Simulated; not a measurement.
## Ligand exchange: Si(CH3)(NH2)2(SiH3) + CH8O2Si2 → Si(NH2)2(SiH3)2 + C2H8O2Si

Species: Si(CH3)(NH2)2(SiH3), singlet; CH8O2Si2 `CO[SiH2]O[SiH3]`, singlet; Si(NH2)2(SiH3)2, singlet; C2H8O2Si `CO[SiH2]OC`, singlet. The partners trade CH3 for SiH3: Si–CH3 and O–SiH3 bonds give way to Si–SiH3 and O–CH3.

Shapes, held fixed at every level: PBE0-D4/def2-TZVP. Flexible molecules stand in one conformer, not always the lowest. Programs: an electronic-structure code. Electronic energies: no zero-point or thermal term.

Task: Estimate ΔE of this reaction.

Result: The highest level, CCSD(T)/CBS estimate, gives ΔE = +211.1 kJ/mol; the levels span +177.9 to +221.8. The column of differences is taken from that level and isn't an error. No measured value is set beside it here. The CBS estimate extrapolates MP2 from def2-TZVPP and def2-QZVPP and adds CCSD(T) − MP2 in the triple-zeta set, cores frozen.

```json
{"level": "PBE-D4/def2-TZVPP", "kind": "GGA", "ΔE (kJ/mol)": "+177.9", "less CCSD(T)/CBS estimate": "-33.2"}
{"level": "B3LYP-D4/def2-TZVPP", "kind": "global hybrid", "ΔE (kJ/mol)": "+201.5", "less CCSD(T)/CBS estimate": "-9.6"}
{"level": "PBE0-D4/def2-TZVPP", "kind": "global hybrid", "ΔE (kJ/mol)": "+190.1", "less CCSD(T)/CBS estimate": "-21.0"}
{"level": "wB97X-V/def2-TZVPP", "kind": "range-separated hybrid", "ΔE (kJ/mol)": "+201.4", "less CCSD(T)/CBS estimate": "-9.7"}
{"level": "B2PLYP/def2-TZVPP", "kind": "double hybrid", "ΔE (kJ/mol)": "+210.3", "less CCSD(T)/CBS estimate": "-0.8"}
{"level": "MP2/def2-TZVPP", "kind": "perturbation theory", "ΔE (kJ/mol)": "+221.8", "less CCSD(T)/CBS estimate": "+10.7"}
{"level": "CCSD/def2-TZVPP", "kind": "coupled cluster or CI", "ΔE (kJ/mol)": "+211.9", "less CCSD(T)/CBS estimate": "+0.8"}
{"level": "CCSD(T)/CBS estimate", "kind": "coupled cluster or CI", "ΔE (kJ/mol)": "+211.1", "less CCSD(T)/CBS estimate": "0.0"}
```

Run times: 26 of the runs behind this (inputs of 13 to 15 atoms) took 1.8 s to 5 min of wall time each (median 3.9 s), on 2 to 4 threads of various AMD EPYC, Arm Neoverse and Intel Xeon processors, plus one NVIDIA H100 GPU for 12 of the runs. The hosts and some GPUs were shared, so the times are rough. The program was a development build.
